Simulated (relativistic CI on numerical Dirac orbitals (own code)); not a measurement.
## Fm23+: q coefficients and field-shift factors

Method of calculation: Dirac-Coulomb-Breit CI, orbitals from a KLI potential per configuration, derivatives by finite differences, unscaled Slater integrals, QED left out (own radial code, finite nucleus).

CI space (outside the closed core [Kr] 4d10 4f14): 5s2 5p6 5d9, 5s2 5p6 5d8 5f, 5s2 5p5 5d10, 5s2 5p6 5d8 6s, 5s 5p6 5d10, 5s2 5p5 5d9 5f, 5s2 5p6 5d8 6p, 5s2 5p6 5d7 6s2. Levels of other configurations are missing.

With x = (α/α₀)² − 1 an excitation energy changes as ω = ω₀ + qx; K = 2q/ω₀ is the relative enhancement. Terms are leading LS components, so labels can repeat. The field-shift factor is F = δν/δ⟨r²⟩ for the transition from the lowest level.

Lowest level 5s2 5p6 5d9 2D_5/2.

| Level | ω₀ (cm⁻¹) | q (cm⁻¹) | K | F (GHz/fm²) |
| --- | --- | --- | --- | --- |
| 5s2 5p6 5d9 2D_3/2 | 138544 | 139900 | 2.02 | 23.2 |
| 5s2 5p5 5d10 2P°_3/2 | 1134814 | 128600 | 0.227 | 102 |
| 5s2 5p6 5d8 6s 4F_9/2 | 1142892 | -697500 | -1.22 | 2960 |
| 5s2 5p6 5d8 6s 2F_7/2 | 1157799 | -687000 | -1.19 | 2920 |
| 5s2 5p6 5d8 5f 4F°_5/2 | 1161623 | -13000 | -0.0224 | 96.8 |
| 5s2 5p6 5d8 6s 2D_5/2 | 1165772 | -696400 | -1.19 | 2950 |
| 5s2 5p6 5d8 5f 4F°_7/2 | 1168310 | -8560 | -0.0147 | 98.5 |
| 5s2 5p6 5d8 6s 2D_3/2 | 1172563 | -690500 | -1.18 | 2930 |
| 5s2 5p6 5d8 5f 4D°_3/2 | 1175218 | 10590 | 0.018 | 100 |
| 5s2 5p6 5d8 5f 4F°_9/2 | 1184624 | -6429 | -0.0109 | 100 |
| 5s2 5p6 5d8 5f 2I°_13/2 | 1185223 | -13520 | -0.0228 | 97.9 |
| 5s2 5p6 5d8 5f 2F°_5/2 | 1185580 | -7488 | -0.0126 | 99.4 |
| 5s2 5p6 5d8 5f 4H°_11/2 | 1193566 | -9948 | -0.0167 | 99.2 |

At this charge energies of transitions that change n are usually good to better than 1 %, and those within a shell (Δn = 0) to a few per cent.
